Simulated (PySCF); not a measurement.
PySCF job for Si(CCH)2(Cl)(H) (C4H3ClSi), SMILES C#C[SiH](Cl)C#C, r2SCAN/def2-TZVP. The structure is a stationary point at B3LYP-D3(BJ)/def2-SVP.

```python
import numpy as np
from pyscf import gto, scf, dft, lo
from pyscf.data import radii
from pyscf.prop.polarizability import rks as pol

mol = gto.M(
    atom='''
    Si    0.56264631   -0.00545619   -0.00000000
    Cl   -0.27569985   -1.90332141   -0.00000000
    C     0.01317260    0.89019879   -1.49261481
    C    -0.33961904    1.48900943   -2.49129044
    C     0.01317260    0.89019878    1.49261481
    C    -0.33961904    1.48900942    2.49129046
    H     2.03522347   -0.15281887    0.00000000
    H    -0.65400855    2.01758553   -3.37322730
    H    -0.65400854    2.01758551    3.37322731
    ''',
    basis='def2-TZVP',
    charge=0,
    spin=0,
    symmetry=True,
    max_memory=1600,
    verbose=4,
)
mf = dft.RKS(mol, xc='r2scan').density_fit(auxbasis='def2-universal-jkfit')
mf.grids.level = 4
mf.conv_tol = 1e-10
mf.max_cycle = 100
mf.kernel()
mf.analyze()

# [left out here: the lines that compute and print the populations, bond orders and multipoles]
```

Output:

```
PySCF version 2.14.0

[INPUT] verbose = 4
[INPUT] num. atoms = 9
[INPUT] num. electrons = 58
[INPUT] charge = 0
[INPUT] spin (= nelec alpha-beta = 2S) = 0
[INPUT] symmetry True subgroup None
[INPUT] Mole.unit = angstrom
[INPUT] Symbol           X                Y                Z      unit          X                Y                Z       unit  Magmom
[INPUT]  1 Si     0.562646310000  -0.005456190000   0.000000000000 AA    1.063247430897  -0.010310704784   0.000000000000 Bohr   0.0
[INPUT]  2 Cl    -0.275699850000  -1.903321410000   0.000000000000 AA   -0.520997209084  -3.596756191921   0.000000000000 Bohr   0.0
[INPUT]  3 C      0.013172600000   0.890198790000  -1.492614810000 AA    0.024892606348   1.682231909519  -2.820633200370 Bohr   0.0
[INPUT]  4 C     -0.339619040000   1.489009430000  -2.491290440000 AA   -0.641786972288   2.813820019595  -4.707856628347 Bohr   0.0
[INPUT]  5 C      0.013172600000   0.890198780000   1.492614810000 AA    0.024892606348   1.682231890622   2.820633200370 Bohr   0.0
[INPUT]  6 C     -0.339619040000   1.489009420000   2.491290460000 AA   -0.641786972288   2.813820000697   4.707856666142 Bohr   0.0
[INPUT]  7 H      2.035223470000  -0.152818870000   0.000000000000 AA    3.846014960587  -0.288785810966   0.000000000000 Bohr   0.0
[INPUT]  8 H     -0.654008550000   2.017585530000  -3.373227300000 AA   -1.235897042624   3.812684084585  -6.374475752906 Bohr   0.0
[INPUT]  9 H     -0.654008540000   2.017585510000   3.373227310000 AA   -1.235897023727   3.812684046791   6.374475771803 Bohr   0.0

nuclear repulsion = 279.646557733524
point group symmetry = Cs
symmetry origin: [-3.25814835e-10  1.95488913e-09  4.23559298e-09]
symmetry axis x: [ 1.00000000e+00 -7.64185461e-10  1.21238972e-10]
symmetry axis y: [-7.64185461e-10 -1.00000000e+00 -5.94529494e-09]
symmetry axis z: [-1.21238977e-10 -5.94529501e-09  1.00000000e+00]
num. orbitals of irrep A' = 123
num. orbitals of irrep A" = 93
number of shells = 82
number of NR pGTOs = 334
[...]
MO #185 (A" #80), energy= 3.46601401516358 occ= 0
MO #186 (A' #106), energy= 3.46713640491409 occ= 0
MO #187 (A" #81), energy= 3.67282815551536 occ= 0
MO #188 (A" #82), energy= 3.70974268394208 occ= 0
MO #189 (A' #107), energy= 3.74889017916671 occ= 0
MO #190 (A' #108), energy= 3.78521813002778 occ= 0
MO #191 (A' #109), energy= 3.82529899755146 occ= 0
MO #192 (A" #83), energy= 3.83957669324858 occ= 0
MO #193 (A' #110), energy= 3.84460476373834 occ= 0
MO #194 (A" #84), energy= 3.86967653529616 occ= 0
MO #195 (A' #111), energy= 4.25376435815496 occ= 0
MO #196 (A" #85), energy= 4.27959034508092 occ= 0
MO #197 (A" #86), energy= 4.72217757455946 occ= 0
MO #198 (A' #112), energy= 4.73755958703781 occ= 0
MO #199 (A" #87), energy= 4.74860626286445 occ= 0
MO #200 (A' #113), energy= 4.79372887289021 occ= 0
MO #201 (A' #114), energy= 4.81481684247553 occ= 0
MO #202 (A" #88), energy= 4.86922632284525 occ= 0
MO #203 (A" #89), energy= 5.36588736677589 occ= 0
MO #204 (A' #115), energy= 5.37319393295445 occ= 0
MO #205 (A' #116), energy= 6.23622475092242 occ= 0
MO #206 (A' #117), energy= 6.58570884967806 occ= 0
MO #207 (A" #90), energy= 6.83841705533484 occ= 0
MO #208 (A" #91), energy= 10.8001165458017 occ= 0
MO #209 (A' #118), energy= 10.8090663407986 occ= 0
MO #210 (A' #119), energy= 11.0314645215097 occ= 0
MO #211 (A' #120), energy= 12.0506254220576 occ= 0
MO #212 (A' #121), energy= 22.1446453717948 occ= 0
MO #213 (A" #92), energy= 22.1623986016461 occ= 0
MO #214 (A" #93), energy= 22.7952982478424 occ= 0
MO #215 (A' #122), energy= 22.8294732396375 occ= 0
MO #216 (A' #123), energy= 25.0464685726897 occ= 0
 ** Mulliken pop on meta-lowdin orthogonal AOs  **
 ** Mulliken pop  **
pop of  0 Si 1s           1.99998
pop of  0 Si 2s           1.99976
pop of  0 Si 3s           0.95403
pop of  0 Si 4s           0.00621
pop of  0 Si 5s           0.00024
pop of  0 Si 2px          1.99991
pop of  0 Si 2py          1.99990
pop of  0 Si 2pz          1.99991
pop of  0 Si 3px          0.80481
pop of  0 Si 3py          0.59069
pop of  0 Si 3pz          0.67898
pop of  0 Si 4px          0.01184
pop of  0 Si 4py          0.01227
pop of  0 Si 4pz          0.00813
pop of  0 Si 5px          0.00048
pop of  0 Si 5py          0.00096
pop of  0 Si 5pz          0.00228
pop of  0 Si 6px          0.00005
pop of  0 Si 6py          0.00005
pop of  0 Si 6pz          0.00014
pop of  0 Si 3dxy         0.00858
pop of  0 Si 3dyz         0.00997
pop of  0 Si 3dz^2        0.00849
pop of  0 Si 3dxz         0.00637
pop of  0 Si 3dx2-y2      0.01142
pop of  0 Si 4dxy         0.00120
pop of  0 Si 4dyz         0.00253
pop of  0 Si 4dz^2        0.00280
pop of  0 Si 4dxz         0.00073
pop of  0 Si 4dx2-y2      0.00335
pop of  0 Si 4f-3         0.00048
pop of  0 Si 4f-2         0.00018
pop of  0 Si 4f-1         0.00144
pop of  0 Si 4f+0         0.00022
pop of  0 Si 4f+1         0.00044
pop of  0 Si 4f+2         0.00057
pop of  0 Si 4f+3         0.00126
pop of  1 Cl 1s           1.99999
pop of  1 Cl 2s           1.99978
pop of  1 Cl 3s           1.86397
pop of  1 Cl 4s           0.00127
pop of  1 Cl 5s           0.00017
pop of  1 Cl 2px          1.99994
pop of  1 Cl 2py          1.99993
pop of  1 Cl 2pz          1.99994
pop of  1 Cl 3px          1.86748
pop of  1 Cl 3py          1.60190
pop of  1 Cl 3pz          1.92180
pop of  1 Cl 4px          0.00182
pop of  1 Cl 4py          0.00213
pop of  1 Cl 4pz          0.00117
pop of  1 Cl 5px          0.00023
pop of  1 Cl 5py          0.00045
pop of  1 Cl 5pz          0.00018
pop of  1 Cl 6px          0.00013
pop of  1 Cl 6py          0.00016
pop of  1 Cl 6pz          0.00008
pop of  1 Cl 3dxy         0.00652
pop of  1 Cl 3dyz         0.00314
pop of  1 Cl 3dz^2        0.00318
pop of  1 Cl 3dxz         0.00074
pop of  1 Cl 3dx2-y2      0.00610
pop of  1 Cl 4dxy         0.00046
pop of  1 Cl 4dyz         0.00030
pop of  1 Cl 4dz^2        0.00016
pop of  1 Cl 4dxz         0.00011
pop of  1 Cl 4dx2-y2      0.00040
pop of  1 Cl 4f-3         0.00034
pop of  1 Cl 4f-2         0.00013
pop of  1 Cl 4f-1         0.00033
pop of  1 Cl 4f+0         0.00013
pop of  1 Cl 4f+1         0.00008
pop of  1 Cl 4f+2         0.00011
pop of  1 Cl 4f+3         0.00060
pop of  2 C 1s            1.99991
pop of  2 C 2s            1.08460
pop of  2 C 3s            0.00532
pop of  2 C 4s            0.00138
pop of  2 C 5s            0.00024
pop of  2 C 2px           1.01791
pop of  2 C 2py           1.04723
pop of  2 C 2pz           1.12858
pop of  2 C 3px           0.00193
pop of  2 C 3py           0.00206
pop of  2 C 3pz           0.00293
pop of  2 C 4px           0.00063
pop of  2 C 4py           0.00088
pop of  2 C 4pz           0.00187
pop of  2 C 3dxy          0.00038
pop of  2 C 3dyz          0.00248
pop of  2 C 3dz^2         0.00155
pop of  2 C 3dxz          0.00097
pop of  2 C 3dx2-y2       0.00035
pop of  2 C 4dxy          0.00024
pop of  2 C 4dyz          0.00033
pop of  2 C 4dz^2         0.00054
pop of  2 C 4dxz          0.00047
pop of  2 C 4dx2-y2       0.00028
pop of  2 C 4f-3          0.00008
pop of  2 C 4f-2          0.00088
pop of  2 C 4f-1          0.00174
pop of  2 C 4f+0          0.00058
pop of  2 C 4f+1          0.00079
pop of  2 C 4f+2          0.00054
pop of  2 C 4f+3          0.00012
pop of  3 C 1s            1.99991
pop of  3 C 2s            1.03128
pop of  3 C 3s            0.00586
pop of  3 C 4s            0.00052
pop of  3 C 5s            0.00015
pop of  3 C 2px           0.97788
pop of  3 C 2py           1.00412
pop of  3 C 2pz           1.08793
pop of  3 C 3px           0.00072
pop of  3 C 3py           0.00152
pop of  3 C 3pz           0.00391
pop of  3 C 4px           0.00040
pop of  3 C 4py           0.00060
pop of  3 C 4pz           0.00114
pop of  3 C 3dxy          0.00026
pop of  3 C 3dyz          0.00170
pop of  3 C 3dz^2         0.00102
pop of  3 C 3dxz          0.00069
pop of  3 C 3dx2-y2       0.00013
pop of  3 C 4dxy          0.00007
pop of  3 C 4dyz          0.00015
pop of  3 C 4dz^2         0.00022
pop of  3 C 4dxz          0.00017
pop of  3 C 4dx2-y2       0.00009
pop of  3 C 4f-3          0.00003
pop of  3 C 4f-2          0.00081
pop of  3 C 4f-1          0.00180
pop of  3 C 4f+0          0.00029
pop of  3 C 4f+1          0.00071
pop of  3 C 4f+2          0.00036
pop of  3 C 4f+3          0.00010
pop of  4 C 1s            1.99991
pop of  4 C 2s            1.08460
pop of  4 C 3s            0.00532
pop of  4 C 4s            0.00138
pop of  4 C 5s            0.00024
pop of  4 C 2px           1.01791
pop of  4 C 2py           1.04723
pop of  4 C 2pz           1.12858
pop of  4 C 3px           0.00193
pop of  4 C 3py           0.00206
pop of  4 C 3pz           0.00293
pop of  4 C 4px           0.00063
pop of  4 C 4py           0.00088
pop of  4 C 4pz           0.00187
pop of  4 C 3dxy          0.00038
pop of  4 C 3dyz          0.00248
pop of  4 C 3dz^2         0.00155
pop of  4 C 3dxz          0.00097
pop of  4 C 3dx2-y2       0.00035
pop of  4 C 4dxy          0.00024
pop of  4 C 4dyz          0.00033
pop of  4 C 4dz^2         0.00054
pop of  4 C 4dxz          0.00047
pop of  4 C 4dx2-y2       0.00028
pop of  4 C 4f-3          0.00008
pop of  4 C 4f-2          0.00088
pop of  4 C 4f-1          0.00174
pop of  4 C 4f+0          0.00058
pop of  4 C 4f+1          0.00079
pop of  4 C 4f+2          0.00054
pop of  4 C 4f+3          0.00012
pop of  5 C 1s            1.99991
pop of  5 C 2s            1.03128
pop of  5 C 3s            0.00586
pop of  5 C 4s            0.00052
pop of  5 C 5s            0.00015
pop of  5 C 2px           0.97788
pop of  5 C 2py           1.00412
pop of  5 C 2pz           1.08793
pop of  5 C 3px           0.00072
pop of  5 C 3py           0.00152
pop of  5 C 3pz           0.00391
pop of  5 C 4px           0.00040
pop of  5 C 4py           0.00060
pop of  5 C 4pz           0.00114
pop of  5 C 3dxy          0.00026
pop of  5 C 3dyz          0.00170
pop of  5 C 3dz^2         0.00102
pop of  5 C 3dxz          0.00069
pop of  5 C 3dx2-y2       0.00013
pop of  5 C 4dxy          0.00007
pop of  5 C 4dyz          0.00015
pop of  5 C 4dz^2         0.00022
pop of  5 C 4dxz          0.00017
pop of  5 C 4dx2-y2       0.00009
pop of  5 C 4f-3          0.00003
pop of  5 C 4f-2          0.00081
pop of  5 C 4f-1          0.00180
pop of  5 C 4f+0          0.00029
pop of  5 C 4f+1          0.00071
pop of  5 C 4f+2          0.00036
pop of  5 C 4f+3          0.00010
pop of  6 H 1s            1.07757
pop of  6 H 2s            0.00521
pop of  6 H 3s            0.00097
pop of  6 H 2px           0.00443
pop of  6 H 2py           0.00031
pop of  6 H 2pz           0.00018
pop of  7 H 1s            0.80190
pop of  7 H 2s            0.00789
pop of  7 H 3s            0.00401
pop of  7 H 2px           0.00028
pop of  7 H 2py           0.00042
pop of  7 H 2pz           0.00083
pop of  8 H 1s            0.80190
pop of  8 H 2s            0.00789
pop of  8 H 3s            0.00401
pop of  8 H 2px           0.00028
pop of  8 H 2py           0.00042
pop of  8 H 2pz           0.00083
 [note: PySCF takes these on meta-Lowdin orbitals]
 ** Mulliken atomic charges  **
charge of    0Si =      0.86935
charge of    1Cl =     -0.28536
charge of    2C =     -0.30779
charge of    3C =     -0.12455
charge of    4C =     -0.30779
charge of    5C =     -0.12455
charge of    6H =     -0.08867
charge of    7H =      0.18468
charge of    8H =      0.18468
Dipole moment(X, Y, Z, Debye): -0.04313,  1.88263,  0.00000
Mulliken charges [ 0.595  -0.2418 -0.2035 -0.1619 -0.2035 -0.1619 -0.0151  0.1963  0.1963] spin [0. 0. 0. 0. 0. 0. 0. 0. 0.]
lowdin charges [ 0.0185  0.2406 -0.1976 -0.0597 -0.1976 -0.0597 -0.0105  0.1331  0.1331] spin [0. 0. 0. 0. 0. 0. 0. 0. 0.]
meta_lowdin charges [ 0.8693 -0.2854 -0.3078 -0.1246 -0.3078 -0.1246 -0.0887  0.1847  0.1847] spin [0. 0. 0. 0. 0. 0. 0. 0. 0.]
IAO charges [ 1.0263 -0.3075 -0.3572 -0.1568 -0.3572 -0.1568 -0.1195  0.2143  0.2143] spin [0. 0. 0. 0. 0. 0. 0. 0. 0.]
bond order Si1-Cl2: Mayer 1.125, Wiberg (Lowdin) 1.773
bond order Si1-C3: Mayer 1.025, Wiberg (Lowdin) 1.151
bond order Si1-C4: Mayer 0.133, Wiberg (Lowdin) 0.322
bond order C3-C4: Mayer 2.725, Wiberg (Lowdin) 2.981
bond order Si1-C5: Mayer 1.025, Wiberg (Lowdin) 1.151
bond order C3-C5: Mayer 0.022, Wiberg (Lowdin) 0.101
bond order Si1-C6: Mayer 0.133, Wiberg (Lowdin) 0.322
bond order C5-C6: Mayer 2.725, Wiberg (Lowdin) 2.981
bond order Si1-H7: Mayer 0.926, Wiberg (Lowdin) 0.875
bond order C3-H8: Mayer 0.020, Wiberg (Lowdin) 0.123
bond order C4-H8: Mayer 0.946, Wiberg (Lowdin) 0.916
bond order C5-H9: Mayer 0.020, Wiberg (Lowdin) 0.123
bond order C6-H9: Mayer 0.946, Wiberg (Lowdin) 0.916
dipole / D [-0.0431  1.8826  0.    ] traceless quadrupole (Buckingham) / D A [[-6.3244 -3.3122  0.    ]
 [-3.3122 -3.9265 -0.    ]
 [ 0.     -0.     10.2509]]
ESP charges [ 0.0654 -0.0875  0.0588 -0.3882  0.0588 -0.3882  0.0423  0.3193  0.3193]
Isotropic polarizability 77.6239756874
Polarizability anisotropy 35.0415699638
 [note: both in bohr^3; PySCF takes the anisotropy from the diagonal elements only, so with xy = -3.88 in this frame it is slightly below the rotation-invariant value]
```

The calculation finished and met its thresholds.
